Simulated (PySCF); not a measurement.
# `InChI=1S/C7H10N2/c1-3-7-5-6-8-9(7)4-2/h4-6H,2-3H2,1H3`

Cartesian coordinates in Å; atom numbers follow the order of the lines, from 1:
```xyz
19

C     2.6880   -1.2724    0.2924
C     1.4454   -0.9970   -0.0745
N     0.8784    0.2626    0.0548
N     1.5781    1.2775    0.5773
C     0.7811    2.3206    0.5605
C    -0.4691    1.9901    0.0134
C    -0.3779    0.6552   -0.3075
C    -1.4085   -0.2491   -0.8896
C    -2.1246   -1.0550    0.1978
H     3.0973   -2.2590    0.1794
H     3.3139   -0.5076    0.7155
H     0.7879   -1.7394   -0.5020
H     1.1189    3.2666    0.9345
H    -1.3114    2.6356   -0.1284
H    -2.1393    0.3649   -1.4192
H    -0.9549   -0.9275   -1.6164
H    -2.8769   -1.7019   -0.2472
H    -1.4205   -1.6709    0.7533
H    -2.6156   -0.3839    0.8986
```

Computed, not measured: GIAO PW91/STO-3G magnetisability, rotational g tensor and spin-rotation constants, non-relativistic, gas phase in PySCF. Geometry: GFN2-xTB.

(1) How diamagnetic is it, and how anisotropic?

(2) Split it along the inertial axes a, b, c into diamagnetic and paramagnetic parts about the centre of mass, with the quadrupole moment.

(3) And the rotational g tensor?

Results:

(1) Isotropic -1372 × 10⁻³⁰ J/T², or -82.6 × 10⁻⁶ cm³/mol; principal values -1951, -1147, -1019 × 10⁻³⁰ J/T², anisotropy 875 × 10⁻³⁰ J/T² (root of half the summed squared differences of the principal values). The susceptibility is in cgs units.

(2) 
```csv
axis,χ (10⁻⁶ cm³/mol),diamagnetic (10⁻⁶ cm³/mol),paramagnetic (10⁻⁶ cm³/mol),summed x² of all electrons (Å²),quadrupole Θ (D Å)
a,-71.1,-665.4,594.3,180.2,-0.77
b,-62.5,-864.8,802.3,133.2,+4.41
c,-114.3,-1329.5,1215.2,23.7,-3.65
```
Anisotropies 2χaa − χbb − χcc = +34.6 and 2χbb − χaa − χcc = +60.3 × 10⁻⁶ cm³/mol. Θ is traceless in Buckingham's convention.

(3) 
| axis | rotational constant (GHz) | g | nuclear part | electronic part |
| --- | --- | --- | --- | --- |
| a | 2.1898 | -0.0163 | 0.5951 | -0.6114 |
| b | 1.6384 | -0.0211 | 0.5964 | -0.6175 |
| c | 1.0084 | +0.0138 | 0.5895 | -0.5757 |

Asymmetric top; isotopes 12C, 1H, 14N; no vibrational averaging.

The PySCF run behind this (19 atoms in its input) took 14 s of wall time on one thread of Arm Neoverse V1, with a peak memory of 0.43 GiB. The host was shared with other jobs, which can slow a run.
